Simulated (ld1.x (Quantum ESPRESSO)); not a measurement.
**Transferability test, PAW potential for Fe**

ld1.x (Quantum ESPRESSO) 7.5 input, shortened:

```
&input
   title='Fe', zed=26., rel=1, dft='PBESOL', iswitch=3,
   config='[Ar] 3d6 4s2 4p0'
 /
 &inputp
   pseudotype=3, lpaw=.true., tm=.true., lloc=-1, rcloc=1.40,
   nlcc=.true., new_core_ps=.true., rcore=1.10,
   which_augfun='PSQ', rmatch_augfun_nc=.true.
 /
6
3S  1  0   2.00   0.00  1.10  1.25  0.0
4S  2  0   2.00   0.00  1.10  1.25  0.0
3P  2  1   6.00   0.00  1.20  1.35  0.0
4P  3  1   0.00   0.00  1.20  1.35  0.0
3D  3  2   6.00   0.00  1.15  1.50  0.0
3D  3  2   0.00   3.95  1.15  1.50  0.0
 &test
   configts(1)='3s2 3p6 3d6 4s2 4p0'
 /
```

Energies are relative to the spin-unpolarised reference configuration 3s2 3p6 3d6 4s2 4p0; without spin polarisation the order of configurations can differ from experiment.

Its overlap operator is not positive definite in a basis up to 400 Ry (lowest eigenvalue s -0.20), so the file is unfit for use: the generalised eigenproblem breaks down once the basis is large enough, and its test numbers describe a broken file.

```csv
valence configuration,charge,ΔE all-electron (eV),error AE − PS (meV)
3s2 3p6 3d6 4s1 4p0,+1,8.745,-1.0
3s2 3p6 3d6 4s0 4p0,+2,24.861,-4.3
3s2 3p6 3d5 4s0 4p0,+3,59.048,-20
3s2 3p5 3d6 4s2 4p0,+1,67.563,-26
3s2 3p6 3d6.5 4s1.5 4p0,0,-0.731,-0.8
3s2 3p6 3d6 4s1 4p1,0,4.134,-0.5
3s2 3p6 3d5 4s2 4p1,0,8.776,-0.7
```

Levels in the configuration 3s2 3p6 3d6 4s1 4p1:

| level | all-electron (eV) | pseudo (eV) |
| --- | --- | --- |
| 3s | -95.500 | -95.501 |
| 3p | -61.662 | -61.663 |
| 3d | -9.203 | -9.204 |
| 4s | -6.371 | -6.372 |
| 4p | -2.119 | -2.119 |

The ghost test of this file was not conclusive.

The run behind this took 2.9 s of wall time on one thread (processor not recorded).
